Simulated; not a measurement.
Results of a calculation; reference values are marked as such.
All-electron atom: At+ in [Hg] 6p4 (the NIST ground configuration). Level of theory: Dirac Kohn-Sham, PBEsol, spin-unpolarised, spherical densities, finite nucleus; open shells fill j = l - 1/2 first; Fermi nuclear charge, rms radius 5.5391 fm (a radial shooting solver on a logarithmic mesh with Libxc functionals).

X-ray form factor f0, the Fourier transform of the density (f0(0) = 84):

sin(theta)/lambda (1/angstrom),f0 (electrons)
0.05,82.875
0.1,79.890
0.15,75.900
0.2,71.657
0.25,67.566
0.3,63.753
0.4,56.935
0.5,51.041
0.6,45.983
0.8,37.970
1,31.853
1.25,25.821
1.5,21.276
2,15.941

The calculation behind this needed 0.19 s of wall time on one thread (processor not recorded).
